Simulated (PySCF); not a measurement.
## How methods differ on the ionisation energy of Th

Th [Rn] 6d2 7s2 [6d3/2^2, M_J = 2] → Th⁺ [Rn] 6d1 7s2 [6d3/2^1, M_J = 3/2], as a difference of total energies. Calculation: PySCF 2.14, in dyall-v2z (26s23p17d11f2g, 275 functions); the two-component X2C-1e Hamiltonian. Correlated levels: [Kr] 4d10 4f14 frozen; the 180 highest virtual spinors dropped. "Screened" scales the spin-orbit matrix elements by Boettger's factors to mimic the two-electron term; Breit and QED terms are absent.

| method | ionisation energy (eV) | error (eV) |
| --- | --- | --- |
| GHF (spin-free) | 5.861 | -0.446 |
| GMP2 (spin-free) | 6.355 | +0.048 |
| GHF (screened spin-orbit) | 5.880 | -0.427 |
| GMP2 (screened spin-orbit) | 6.488 | +0.181 |

Reference: 6.307 eV (measured; NIST Atomic Spectra Database, ionization energies).

The spin-free rows relax to the high-spin LS determinant and lack the spin-orbit shift.

The labels give the starting determinants; with spin-orbit coupling the two ends relaxed to ⟨J²⟩ = 7.16, ⟨L²⟩ = 12.29, ⟨S²⟩ = 2.37 and ⟨J²⟩ = 4.50, ⟨L²⟩ = 7.08, ⟨S²⟩ = 1.29.

The determinant of Th and of Th⁺ mixes levels of different J (the jj label is only the starting occupation), so the difference between spin-free and spin-orbit rows is not the physical spin-orbit shift.
